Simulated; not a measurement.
Consider the isomerisation: `S/C=[CH]\[GeH3]` → `C[CH]1[S][GeH2]1`.

Gas-phase electronic energies from the program, PBE0-D4/def2-TZVP geometries. CBS: MP2 limit from def2 TZ/QZ plus the TZ coupled-cluster correction, frozen cores. Functionals use def2-TZVPP. B3LYP here is the variant with VWN-RPA as its local correlation; programs differ in this. For Ge outer-core shells are correlated without core-valence functions, which leaves a few kJ/mol of doubt a bond. Scalar relativity is left out up to krypton. One conformer a species, not always the lowest.

```json
{"level": "PBE-D4", "ΔE (kJ/mol)": "-71.0"}
{"level": "B3LYP-D4", "ΔE (kJ/mol)": "-55.0"}
{"level": "ωB97M-V", "ΔE (kJ/mol)": "-66.7"}
{"level": "B2PLYP", "ΔE (kJ/mol)": "-62.3"}
{"level": "PBE", "ΔE (kJ/mol)": "-70.9"}
{"level": "MP2/def2-TZVPP", "ΔE (kJ/mol)": "-78.1"}
{"level": "SCS-MP2/def2-QZVPP", "ΔE (kJ/mol)": "-71.3"}
{"level": "MP2/CBS(def2)", "ΔE (kJ/mol)": "-85.1"}
```

**Question.** What does CCSD(T)/CBS give? (An estimate is asked.)

**Answer.** The calculation gave: -71.3 kJ/mol. The listed levels differ from it by 0.3, 16.3, 4.6, 9.0, 0.4, -6.8, 0.0, -13.8 kJ/mol.

Largest T1 diagnostic among the species: 0.012.

In def2-TZVPP, CCSD(T) changes the Hartree–Fock value by −18.7 kJ/mol (the triples alone add −2.0 kJ/mol) and MP2 changes it by −32.5 kJ/mol. From PBE to PBE0 (25 % exact exchange), in def2-TZVPP and without D4, ΔE moves by −5.7 kJ/mol.

CCSD(T)/CBS has its own doubt, a few kJ/mol and more with outer-core shells, so smaller differences from it don't rank the levels.

Wall-clock times of runs on species here (10 atoms): PBE-D4/def2-TZVPP single point (2 runs), 2 to 3.2 s each; B3LYP-D4/def2-TZVPP single point (2 runs), 3.6 to 5.5 s each; B97M-V/def2-TZVPP single point, 6 s; MP2/def2-QZVPP single point (2 runs), 18 to 28 s each; PBE0-D4/def2-TZVP relaxation (2 runs), 25 to 29 s each; PBE0-D4/def2-TZVP vibrational analysis, 1.8 min. They ran on 4 threads of Arm Neoverse V1 or Intel Xeon at 2.8 GHz. The hosts were shared with other jobs. The program was a development build.
